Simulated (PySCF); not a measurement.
Si(F)3(Et) (C2H5F3Si), SMILES CC[Si](F)(F)F. Heavy atoms are numbered as in [CH3:1][CH2:2][Si:3]([F:4])([F:5])[F:6]. Hydrogens are named by the atom that carries them.

Coordinates come from a B3LYP-D3(BJ)/def2-SVP optimisation. Other conformers were not sampled.

Calculation: r2SCAN/def2-TZVP (PySCF).

Atomic charges (e), one atom of each kind:

```
atom      Löwdin    IAO  meta-Löwdin
--------  ------  -----  -----------
C1 (CH3)   -0.32  -0.42        -0.33
C2 (CH2)   -0.38  -0.62        -0.50
Si3        -0.06   1.83         1.66
F4          0.02  -0.53        -0.49
H on C1     0.13   0.15         0.12
H on C2     0.15   0.17         0.14
```

Computed Mayer and Wiberg (Löwdin basis) orders of the bonds:
```tsv
bond	Mayer	Wiberg
C1–C2	0.96	1.31
C2–Si3	1.05	1.12
Si3–F4	1.11	1.70
Si3–F5	1.12	1.71
Si3–F6	1.11	1.70
```
